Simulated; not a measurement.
The gradient vanishes at this geometry of C4H8Si (point group Cs).

```xyz
13

C      2.4253     0.4838     0.1866
C     -1.6580     0.4040     0.6886
C     -2.0597    -0.6017    -0.3708
C     -0.6358    -0.2385    -0.1731
Si     0.9940    -0.4283    -0.6195
H      2.3146     1.5714     0.0755
H      2.4852     0.2567     1.2600
H      3.3730     0.1846    -0.2820
H     -1.8998     1.4570     0.5170
H     -1.7235     0.1007     1.7376
H     -2.5739    -0.2321    -1.2625
H     -2.3975    -1.5885    -0.0417
H      1.3563    -1.3692    -1.7157
```
Charge 0, spin multiplicity 1.

Is this stationary point a minimum or a saddle point for PBE/def2-TZVP, restricted? Give the evidence from the Hessian.

First-order saddle, 109i cm⁻¹. Vibrational wavenumbers (cm⁻¹): 109i, 110, 146, 203, 312, 389 (the lowest ones). The lowest imaginary mode moves mainly H8, H7, H6. Stepping along it and relaxing lowers the energy by 0.68 kcal/mol: the bonds are kept (that point against this one: another conformation, C–Si–C–H torsions 0/120° against 60/180°), and the point group is then Cs (minimum). Another start of this set ends 28.0 kcal/mol lower than the final point (CC1=C[SiH2]C1; Cs).
